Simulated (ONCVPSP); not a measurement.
## Scattering properties, ONCV potential for No

```
Element                 : No
Generator               : ONCVPSP 4.0.1
Type                    : optimised norm-conserving Vanderbilt (ONCV)
Functional              : PBE
Relativity              : scalar-relativistic
Frozen core             : [Xe] 4f14 5d10
Valence charge          : 24
Reference configuration : 5f14 6s2 6p6 7s1.75 7p0.25
Partial waves           : 6s+7s: rc 2.25 bohr, ncon 3, nbas 7, qcut 4.5 1/bohr, 3 projectors, debl 3 Ha; 6p+7p: rc 2.15 bohr, ncon 5, nbas 8, qcut 7.2 1/bohr, 2 projectors; d scattering state at 0.34 Ha: rc 2.00 bohr, ncon 4, nbas 8, qcut 4.5 1/bohr, 2 projectors, debl 2.1 Ha; 5f: rc 1.20 bohr, ncon 4, nbas 8, qcut 16.5 1/bohr, 2 projectors, debl 3.3 Ha
Local potential         : polynomial inside 0.90 bohr (lpopt 5, dvloc0 4 Ha)
Core correction         : Teter function fitted to the true core (icmod 2), fcfact 0.6
```

In the d channel the program set the typed energies aside and used 0.050, 2.150 Ha.

The phase is arctan(r·R′/R) of the radial function R(r), unwrapped; energies in Ha, scanned from -4 to 5 Ha. A pole is an energy at which the radial function vanishes at the test radius. The pseudo phase is shifted by a multiple of π to meet the all-electron one at the reference energy, and phase errors are pseudo minus all-electron; the curves can meet again beyond the range given. Levels narrower than the energy grid can be missing from the lists of poles.

**Question.** For each channel, where are the poles, and over which energies does the pseudopotential scatter like the atom?

**Answer.**

```tsv
channel	radius (bohr)	reference energy (Ha)	poles, all-electron	poles, pseudo	unbroken range about the reference energy with phases within 0.05 rad	phase error 1 Ha above the reference energy (rad)
s	2.29	-0.16	-2.28, 2.83	-2.28, 2.83	the whole range	-0.000
p	2.18	-0.04	-0.48	-0.48	the whole range	-0.000
d	2.03	0.05	1.94	1.94	below 2.7	-0.000
f	1.22	-0.23	1.60	1.60	the whole range	-0.000
```

Note: ghosts flagged at negative energy: s at -198.0 eV, p at -123.1 eV; GHOST(+) flagged for d at 73.3 eV. A true bound ghost makes a file unfit for plane-wave use.

Phases in the p channel:

```json
{"E (Ha)": "-3.98", "all-electron": "1.347", "pseudo": "1.347"}
{"E (Ha)": "-3.50", "all-electron": "1.320", "pseudo": "1.320"}
{"E (Ha)": "-3.02", "all-electron": "1.282", "pseudo": "1.282"}
{"E (Ha)": "-2.54", "all-electron": "1.218", "pseudo": "1.218"}
{"E (Ha)": "-2.06", "all-electron": "1.083", "pseudo": "1.083"}
{"E (Ha)": "-1.58", "all-electron": "0.589", "pseudo": "0.589"}
{"E (Ha)": "-1.10", "all-electron": "-1.060", "pseudo": "-1.060"}
{"E (Ha)": "-0.62", "all-electron": "-1.515", "pseudo": "-1.515"}
{"E (Ha)": "-0.14", "all-electron": "-1.670", "pseudo": "-1.670"}
{"E (Ha)": "0.34", "all-electron": "-1.788", "pseudo": "-1.788"}
{"E (Ha)": "0.82", "all-electron": "-1.943", "pseudo": "-1.943"}
{"E (Ha)": "1.30", "all-electron": "-2.273", "pseudo": "-2.274"}
{"E (Ha)": "1.78", "all-electron": "-3.229", "pseudo": "-3.231"}
{"E (Ha)": "2.26", "all-electron": "-4.104", "pseudo": "-4.106"}
{"E (Ha)": "2.74", "all-electron": "-4.393", "pseudo": "-4.394"}
{"E (Ha)": "3.22", "all-electron": "-4.518", "pseudo": "-4.519"}
{"E (Ha)": "3.70", "all-electron": "-4.588", "pseudo": "-4.590"}
{"E (Ha)": "4.18", "all-electron": "-4.636", "pseudo": "-4.637"}
{"E (Ha)": "4.66", "all-electron": "-4.672", "pseudo": "-4.674"}
```

Timing: the ONCVPSP run behind this took 8 s of wall time on one thread (processor not recorded).
